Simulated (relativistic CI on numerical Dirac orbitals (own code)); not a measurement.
Radial Dirac CI calculation of Fm XCVII.

Command:

```sh
python run_levels.py task.json out
```

Input:

```
atom Fm  Z=100  charge=96  electrons=4
nucleus A=257  rms_radius_fm=5.8852
hamiltonian dirac-coulomb  breit=on  qed=on  c_scale=1
orbitals kli  potential=per-configuration
slater_scale 1
correlation none
mixing on
grid step=0.0125 r_max=2
scf mixing=0.4 start=green max_iterations=150 tolerance=2e-08 node_fill=0.05
configurations
  [He] 2s2
  [He] 2s 2p
  [He] 2p2
  [He] 2p 3s
  [He] 2p 3p
end
```

Output:

```
SCF 1: [He] 2s2
 iter      energy (Ha)   residual   last orbital (Ha)
    1    -14727.174070   1.91e+00  -1539.55637
    2    -14728.149790   1.15e+00  -1512.53698
    3    -14728.711972   5.81e-03  -1472.62165
    4    -14728.711781   5.36e-04  -1472.64020
    5    -14728.711759   1.70e-06  -1472.63859
    6    -14728.711759   3.57e-08  -1472.63863
    7    -14728.711759   6.90e-10  -1472.63863
SCF 2: [He] 2s 2p
 iter      energy (Ha)   residual   last orbital (Ha)
    1    -14559.141064   2.00e+00  -1288.93513
    2    -14560.232393   1.20e+00  -1263.93324
    3    -14560.862476   7.29e-03  -1227.02162
    4    -14560.862192   3.78e-04  -1227.03209
    5    -14560.862173   6.94e-06  -1227.02872
    6    -14560.862173   2.54e-08  -1227.02884
    7    -14560.862173   1.62e-09  -1227.02884
SCF 3: [He] 2p2
 iter      energy (Ha)   residual   last orbital (Ha)
    1    -14387.887739   2.07e+00  -1288.93513
    2    -14389.146770   1.24e+00  -1263.12266
    3    -14389.858768   7.49e-03  -1225.10455
    4    -14389.858696   4.66e-04  -1225.10076
    5    -14389.858688   3.34e-06  -1225.09482
    6    -14389.858688   4.15e-08  -1225.09491
    7    -14389.858688   2.17e-09  -1225.09491
SCF 4: [He] 2p 3s
 iter      energy (Ha)   residual   last orbital (Ha)
    1    -13707.596595   2.01e+00   -649.85397
    2    -13708.492927   1.20e+00   -638.63568
    3    -13708.968510   5.61e-03   -622.20068
    4    -13708.968779   2.49e-04   -622.16040
    5    -13708.968789   5.61e-06   -622.15475
    6    -13708.968790   4.57e-08   -622.15475
    7    -13708.968790   1.62e-08   -622.15475
SCF 5: [He] 2p 3p
 iter      energy (Ha)   residual   last orbital (Ha)
    1    -13657.482276   2.01e+00   -574.99293
    2    -13658.429913   1.20e+00   -564.48199
    3    -13658.933325   6.18e-03   -549.10956
    4    -13658.933639   2.37e-04   -549.06765
    5    -13658.933648   4.59e-06   -549.06281
    6    -13658.933648   4.06e-08   -549.06283
    7    -13658.933648   1.92e-08   -549.06283
orbital energies (Ha): 1s -5770.1663  2s -1472.6386
configuration averages (Ha): Dirac-Coulomb, Breit, QED
  2s2                         -14728.711759   20.050995   31.109901
  2s 2p                       -14560.862173   20.022271   29.176861
  2p2                         -14389.858688   20.385009   27.236519
  2p 3s                       -13708.968790   18.663233   27.368044
  2p 3p                       -13658.933648   18.729146   26.814145
levels: no., configuration, term, J, E (cm-1), weight
   1 2s2                    1S   0                0.0  0.99
   2 2s 2p                  3P*  0          2441513.4  1.00
   3 2s 2p                  3P*  1          2773988.8  0.68
   4 2p2                    3P   0          6651839.1  0.66
   5 2s 2p                  3P*  2         52998463.3  1.00
   6 2s 2p                  1P*  1         54126165.6  0.68
   7 2p2                    3P   1         56609207.7  1.00
   8 2p2                    1D   2         56723793.0  0.66
   9 2p2                    3P   2        107431843.6  0.66
  10 2p2                    1S   0        108274415.5  0.67
  11 2p 3s                  3P*  0        188700844.5  1.00
  12 2p 3s                  3P*  1        188715745.2  0.67
  13 2p 3p                  3D   1        189276061.1  0.74
  14 2p 3p                  3P   0        190063228.5  0.67
lowest total energy -14678.028283 Ha
end: converged
```
